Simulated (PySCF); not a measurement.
# Ac⁺ (actinium, charge +1) across methods

[Rn] 6d1 7s1, high-spin 3D determinant (an excited configuration). Calculation: PySCF 2.14, in cc-pVDZ-X2C (9s8p6d4f1g, 100 functions); the spin-free X2C one-electron Hamiltonian (Gaussian nucleus).

| method | E (hartree) | mean ε 6p β (eV) | mean ε 7s α (eV) | mean ε 6d α (eV) | Σ⟨r²⟩ (bohr²) | ⟨S²⟩ |
| --- | --- | --- | --- | --- | --- | --- |
| r2SCAN | -25708.06 | -26.258 | -9.008 | -8.249 | 83.27 | 2.004 |
| LDA | -25693.44 | -25.923 | -9.223 | -7.999 | 82.87 | 2.001 |
| UHF | -25701.16792 | -31.061 | -10.686 | -10.574 | 85.02 | 2.007 |
| PBE | -25708.45 | -25.696 | -9.004 | -8.074 | 83.10 | 2.001 |
| PBE0 | -25707.99 | -27.313 | -9.537 | -8.854 | 83.13 | 2.002 |

Spin-orbit coupling, absent here, splits the open shell strongly.
